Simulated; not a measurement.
Ideal-gas functions of `F[Si]([SiH3])(Cl)Br` at 298.15 K and 1 bar, from a frequency run at PBE0-D4/def2-TZVP.

Molar mass 193.55 g/mol, point group C1 (symmetry number 1), electronic degeneracy 1, moments of inertia 312.476, 467.385, 597.258 u Å². Harmonic wavenumbers (cm⁻¹, unscaled): 88, 99, 114, 158, 218, 238, 350, 484, 510, 544, 594, 859, 906, 930, 933, 2231, 2248, 2251.

Use S(trans) = R[1.5 ln M + 2.5 ln T − 1.1517]; rotational temperatures θ = 24.2544 K / I; S(rot) = R[ln(√π/σ · √(T³/θAθBθC)) + 1.5]; for each mode x = 1.438777 ν̃/T, S = R[x/(eˣ − 1) − ln(1 − e⁻ˣ)] and H = RT x/(eˣ − 1); 1 cm⁻¹ = 0.0119627 kJ/mol; R = 8.31446 J/(mol·K).

Q: By hand: the entropy, in J/(mol·K).

A: Translation 174.5. Rotation: θ = 0.0776, 0.0519, 0.0406 K, giving 124.5. Vibration, mode by mode: 15.50, 14.53, 13.39, 10.77, 8.27, 7.61, 4.88, 2.93, 2.65, 2.33, 1.93, 0.69, 0.57, 0.52, 0.51, 0.00, 0.00, 0.00, in all 87.1. Electronic 0.0. Sum 386.1 J/(mol·K).

Q: By hand: H − E and G − E in kJ/mol, counted from the electronic energy.

A: Zero-point energy ½ × 13755 × 0.0119627 = 82.3; thermal vibration 13.8; translation, rotation and pV give 4 RT = 9.9. H − E = 106.0 kJ/mol, and G − E = 106.0 − 298.15 × 386.1/1000 = -9.1 kJ/mol.

Vibration gives 23 % of the entropy, 43.4 J/(mol·K) of it from the modes under 150 cm⁻¹: soft modes count most, and the harmonic formula is weakest for them. The sum counts one conformer and one mirror image; others add a mixing term.

Wall times of runs on this molecule (8 atoms): PBE0-D4/def2-TZVP relaxation, 22 s; PBE0-D4/def2-TZVP vibrational analysis, 91 s. They ran on 4 threads of Intel Xeon 6975P-C. The hosts were shared, so the times are rough. The program was a development build.
